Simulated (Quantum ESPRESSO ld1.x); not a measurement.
The numbers below are computed, except where a source is named.
Species: the uranium ion U3+. Configuration: [Rn] 5f3.

Code: ld1.x of Quantum ESPRESSO 7.5. Model: scalar-relativistic Kohn-Sham, LDA (Slater exchange, Perdew-Zunger correlation), spin-polarised, spherical densities, point nucleus; open shells are filled with parallel spins first.

Energy parts (hartree):
total: -27963.773
kinetic: 32922.871
electron-nucleus: -70764.837
Hartree: 10335.649
exchange-correlation: -457.456

Orbitals (lengths in bohr, moments of r in powers of bohr):
orbital  occ.  eigenvalue (hartree)      <r^2>
1s down     1              -4264.67  0.0002615
1s up       1              -4264.67  0.0002615
2s up       1              -798.108   0.003909
2s down     1              -798.108   0.003909
2p up       3              -663.004   0.003498
2p down     3              -663.004   0.003498
3s up       1              -202.121    0.02505
3s down     1              -202.112    0.02505
3p up       3              -164.643    0.02688
3p down     3              -164.633    0.02688
3d up       5              -132.196    0.02237
3d down     5              -132.188    0.02237
4s up       1              -52.0974     0.1157
4s down     1              -52.0903     0.1157
4p up       3              -39.8594     0.1353
4p down     3              -39.8529     0.1353
4d up       5              -27.5762     0.1476
4d down     5              -27.5691     0.1476
4f up       7              -14.5476     0.1473
4f down     7              -14.5376     0.1473
5s up       1              -12.2537     0.4969
5s down     1              -12.2208     0.4958
5p up       3              -8.46519     0.6341
5p down     3              -8.42273     0.6323
5d up       5              -4.49552     0.8880
5d down     5              -4.44294     0.8852
6s up       1              -2.62563      2.380
6s down     1              -2.56991      2.399
6p up       3              -1.69989      3.534
6p down     3              -1.65559      3.591
5f up       3              -0.97709      2.378
5f down     0              -0.92276      2.462
6d up       0              -0.83578      7.144
7s up       0              -0.81282      11.52
6d down     0              -0.81119      7.376
7s down     0              -0.79809      11.76

The highest occupied level is 5f up at -26.588 eV. For comparison, the ionisation energy in NIST's Atomic Spectra Database is 37 eV (measured). In exact Kohn-Sham theory the highest level is minus the ionisation energy, but local and semilocal functionals leave it too shallow, through self-interaction and a potential that decays too fast; potentials with the right tail come closer. Spin moment in Bohr magnetons: 3.

Beside tabulated values, note that scalar-relativistic runs lack spin-orbit coupling.

Time and hardware: the calculation behind this took 0.97 s on one thread (processor not recorded).
